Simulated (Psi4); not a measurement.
H2OSi, charge -1, doublet, at a GFN2-xTB geometry (a state made from the parent by changing its charge; the spin is typed, not shown lowest) (a gas-phase anion, which may not be bound at this level). Base run: SVWN/def2-SVP run with Psi4.

Geometry (Å):
```xyz
4

Si     0.0693    -0.4429     0.0036
O     -0.1710     1.0921    -0.0088
H     -1.0001    -1.4556    -0.0005
H      1.3971    -1.0802     0.0210
```
Charge -1, spin multiplicity 2.
Orbitals are unrestricted.
All else is at Psi4's defaults (density fitting).
Base energy -364.51426 Eh.

Each row names what was changed in the base input (with any setting that the change needs).

| change | ΔE vs base (eV) | <S^2> | SCF cycles |
|---|---|---|---|
| base | 0.00 | 0.751 | 9 |
| charge = 1; multiplicity = 2 | 11.45 | 0.755 | 10 |
| charge = 0; multiplicity = 1 | 0.17 | 0.000 | 9 |
| charge = -1; multiplicity = 4 | 5.35 | 3.752 | 10 |
| charge = 0; multiplicity = 3 | 3.94 | 2.002 | 9 |
| charge = -2; multiplicity = 1 | 7.43 | 0.000 | 9 |
| charge = -1; multiplicity = 6 | 13.58 | 8.752 | 8 |

Open shells are given as the SCF converged; they aren't shown to be the lowest states, and a large step between rows can be another state.

All states are at the same geometry, so the differences are vertical. Another spin state of an ion may lie lower. Anions depend strongly on diffuse functions, and one that lies above the neutral species isn't bound at this level. A row whose <S^2> is well above S(S+1) is a mixture of spin states.
